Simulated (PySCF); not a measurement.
The calculation used delta-SCF UKS SCAN, pcX-2 on the ionised atom, pcseg-1 elsewhere, spin-free X2C (PySCF 2.14.0). Geometries: PBE0-D3(BJ)/def2-SVP; isolated species, one conformer each. Values against the vacuum level.

Task: Rank by computed C 1s binding energy, lowest first.
A. Carbon in `[CH3][GeH2][O][SiH3]`
B. Carbon in `CN(C)B1NBNBN1`
C. C5 in `[CH3:1][C:2](=[S:3])[CH2:4][CH2:5][B:6]([F:7])[F:8]`
D. C3 in `[CH3:1][CH2:2][CH2:3][GaH2:4]`

Result: D (289.85 eV), C (290.23 eV), A (290.53 eV), B (291.56 eV).

From the lowest up, the atoms are bonded to: C, 2 H and Ga (289.85); C, 2 H and B (290.23); 3 H and Ge (290.53); N and 3 H (291.56).

Task: Rank by computed B 1s binding energy, lowest first.
A. Boron in `CC(=S)CCB(F)F`
B. Boron in `CC(C)(C)BP`
C. B4 in `[CH3:1][N:2]([CH3:3])[B:4]1[NH:5][BH:6][NH:7][BH:8][NH:9]1`

Result: B (195.22 eV), C (195.65 eV), A (197.65 eV).

The highest is bonded to 2 F and C, the lowest to C, H and P; the range is 2.43 eV.

1 of these hole states is spin-contaminated (⟨S²⟩ 0.90, against 0.75; counted from 0.85) and less certain.

Timing: 5 timed runs behind this (inputs of 12 to 20 atoms) took 19 s to 1.9 min of wall time each (median 89 s), on one thread of various AMD EPYC, Arm Neoverse and Intel Xeon processors. The hosts were shared, so the times are rough.
